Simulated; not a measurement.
`F[C]1([GeH3])O[SiH2]1` + H₂Se → `[GeH3][SeH]` + `FC1O[SiH2]1` at 500 K and 1 bar (ligand exchange at a Ge–C bond).

Isolated molecules relaxed with PBE0-D4/def2-TZVP; ΔE leaves out vibrations. CBS: MP2 limit from def2 TZ/QZ plus the TZ coupled-cluster correction, frozen cores. For Ge, Se outer-core shells are correlated without core-valence functions, which leaves a few kJ/mol of doubt a bond. Scalar relativity is left out up to krypton.

```csv
species,CCSD(T)/CBS energy (Eh),H − E (kJ/mol),S (J/(mol·K))
`F[C]1([GeH3])O[SiH2]1`,-2581.16892,185.9,422.4
H₂Se,-2401.89790,53.1,237.8
`[GeH3][SeH]`,-4479.23116,112.4,340.9
`FC1O[SiH2]1`,-503.86425,135.4,328.1
```

H − E and S are ideal-gas, rigid-rotor, harmonic terms from PBE0-D4/def2-TZVP, for one conformer and one mirror image of each species. 1 Eh = 2625.50 kJ/mol, R = 8.31446 J/(mol·K).

By hand: ΔE, ΔH, ΔS and ΔG.

ΔE = (-4479.23116) + (-503.86425) − (-2581.16892) − (-2401.89790) = -0.02859 Eh = -75.1 kJ/mol. Δ(H − E) = 112.4 + 135.4 − 185.9 − 53.1 = 8.8, so ΔH = -66.3 kJ/mol. ΔS = 340.9 + 328.1 − 422.4 − 237.8 = 8.8 J/(mol·K). ΔG = -66.3 − 500 × (8.8)/1000 = -70.7 kJ/mol.

By hand: the equilibrium constant, and the temperature at which ΔG would vanish if ΔH and ΔS stayed fixed.

log₁₀ K = −ΔG/(RT ln 10) = 7.4. ΔH and −TΔS have one sign here, so there is no such temperature.

The number of gas molecules stays the same, so ΔS is small and ΔH decides. A doubt of 5 kJ/mol in ΔE shifts log₁₀ K by 0.5 here. Other conformers and mirror images would add mixing entropy, several J/(mol·K) or more a flexible species. These are equilibria of isolated gas molecules and say nothing of rates. Largest T1 diagnostic: 0.015 (customary marks: 0.02 for closed shells, 0.045 for open ones).

ΔS is within the doubt of such terms, so its sign, and with it that verdict, could turn.

Wall-clock times of runs on species here (3 to 10 atoms): PBE0-D4/def2-TZVP relaxation (4 runs), 3.7 to 37 s each; PBE0-D4/def2-TZVP vibrational analysis (4 runs), 4.5 s to 3.4 min each. They ran on 2 to 4 threads of various AMD EPYC and Arm Neoverse processors. The hosts were shared, and the program was a development build.
